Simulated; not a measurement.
**Four-centre ligand exchange**

Start structure (C$_{2}$H$_{8}$AlFS, singlet), relaxed at PBE0-D4/def2-TZVP:

Al1  (0.463, 0.123, -0.155)
F2  (1.528, 1.398, 0.088)
C3  (-0.504, 0.130, -1.855)
C4  (0.835, -1.505, 0.863)
H5  (-0.457, 1.459, 2.338)
S6  (-1.343, 1.176, 1.368)
H7  (0.118, -0.289, -2.654)
H8  (-0.787, 1.138, -2.174)
H9  (-1.414, -0.477, -1.814)
H10  (-0.046, -2.148, 0.948)
H11  (1.197, -1.296, 1.874)
H12  (1.611, -2.099, 0.368)
H13  (-1.202, 2.389, 0.806)
(Å)

The step: C₂H₆AlF ([CH3][Al]([CH3])[F]) + H₂S → C₂H₇AlS ([CH3][Al]([CH3])[SH]) + HF (still joined by a long Al–F bond); bonds formed: F2–H5; dative contacts that become bonds: Al1–S6; bonds broken: H5–S6; bonds weakened to dative contacts: Al1–F2. Program: an electronic-structure code. Basis: def2-TZVPP and def2-QZVPP. Cores are frozen in the correlated methods. Extrapolation: Hartree–Fock as exp(−7.88 √X), correlation as X^−2.97. Energies below are by CCSD(T) at an estimated basis limit (MP2 extrapolated from triple and quadruple zeta, plus CCSD(T) − MP2 in triple zeta).

(1) What are the electronic barrier and the energy of the step, from the start structure to the end structure? (To be estimated.)

No T1 diagnostic of these runs exceeds 0.011.

Answers

(1) By the calculation: Barrier 17.53 kcal/mol; step energy 17.28 kcal/mol (uphill); reverse barrier, their difference, 0.26 kcal/mol. Barrier and step energy count from the start structure, the reverse barrier from the end structure.

The saddle point: One imaginary mode of 164i cm⁻¹.
```csv
pair,start (Å),saddle (Å),end (Å)
Al1–S6,2.59,2.35,2.33
F2–H5,3.00,1.07,1.04
Al1–F2,1.68,1.94,1.97
H5–S6,1.34,1.79,1.84
```

Zero-point energy (harmonic, PBE0-D4): ZPE is 57.36 kcal/mol at the start and 56.86 kcal/mol at the saddle, so the barrier goes from 17.53 to 17.04 kcal/mol.

Exchanges of this kind with a chalcogen hydride build sulfide and selenide films.

Labels in which every atom is bracketed show which atoms are joined, not bond orders.

For scale, one of the runs: CCSD(T)/def2-TZVPP, 289 basis functions, launched by `dft run in.yaml --threads 8 --pin off --events-out ev --progress --plain --max-ram 19148MiB`. Hardware: 8 CPU threads of an Arm Neoverse V1, shared host. Wall time 2.9 min; peak host memory 8.7 GiB.
